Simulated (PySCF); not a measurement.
Some computed properties have been withheld. Give your best values.

Methylcyclooctane, C9H18.
InChI=1S/C9H18/c1-9-7-5-3-2-4-6-8-9/h9H,2-8H2,1H3

```csv
property,level,value
point group,PBE0-D3(BJ)/def2-SVP,?
"rotational constants A, B, C",PBE0-D3(BJ)/def2-SVP,"2.110, 1.407, 1.011 GHz"
dipole moment,PBE0/def2-SVPD,?
HOMO energy,PBE0/def2-SVPD,?
LUMO energy,PBE0/def2-SVPD,0.70 eV
lowest singlet excitation,TDDFT PBE0/def2-SVPD,"7.70 eV (161 nm, f = 0.000)"
strongest line among the 10 lowest singlet transitions,TDDFT PBE0/def2-SVPD,"S8 at 8.45 eV (147 nm, f = 0.051)"
lowest triplet excitation (Tamm–Dancoff),TDA PBE0/def2-SVPD,7.51 eV
static isotropic polarisability,PBE0/def2-SVPD,104.9 au
vertical ionisation energy,ΔSCF PBE0/def2-SVPD,?
electronic spatial extent ⟨r²⟩ about the centre of nuclear charge,PBE0/def2-SVPD,1350 bohr²
13C chemical shifts (computed TMS as zero) by class,GIAO PBE0/pcSseg-1,"34.3 (1 C), 32.7 (2 C), 31.6 (2 C), 27.4 (1 C), 26.4 (2 C), 21.3 (1 C) ppm"
1H chemical shifts (computed TMS as zero) by class,GIAO PBE0/pcSseg-1,"1.75 (2 H), 1.66 (2 H), 1.63 (1 H), 1.63 (2 H), 1.40 (1 H), 1.21 (2 H), 1.20 (1 H), 1.19 (2 H), 1.03 (2 H), 0.96 (3 H) ppm"
core binding energies,"ΔSCF SCAN, pcX-2 on the ionised atom, pcseg-1 elsewhere, spin-free X2C","C1s 290.0 (×2), C1s 290.1 (×2), C1s 290.2 (×2), C1s 290.2, C1s 290.2, C1s 290.2 eV"
```

Gas-phase values; electronic properties from PySCF, density fitting. One conformer (not necessarily the lowest) at the PBE0-D3(BJ)/def2-SVP geometry, without solvent or vibrations. NMR classes are plain means over equivalent atoms (diastereotopic ones count apart unless rotation or inversion swaps them), as if these changed places fast; in this geometry the members of some classes differ.

What is the dipole moment?

0.13 D.

What is the point group?

C1.

The vertical ionisation energy?

9.72 eV.

What is the HOMO energy?

-8.03 eV.

The principal polarisabilities are 93.8, 106.7 and 114.2 au; their mean is the isotropic value. No computed singlet falls in the visible range (750 to 380 nm, 1.65 to 3.26 eV); S1 lies 4.44 eV above its blue end. The 10 singlets span 7.70 to 8.53 eV, and their oscillator strengths add up to 0.12. The rotational constants make it an asymmetric top with κ = (2B − A − C)/(A − C) = -0.28, nearer the prolate limit (−1).

For the NMR shielding job (PBE0/pcSseg-1), time: 59 s wall. Hardware: one thread, Arm Neoverse V1, on a shared host.
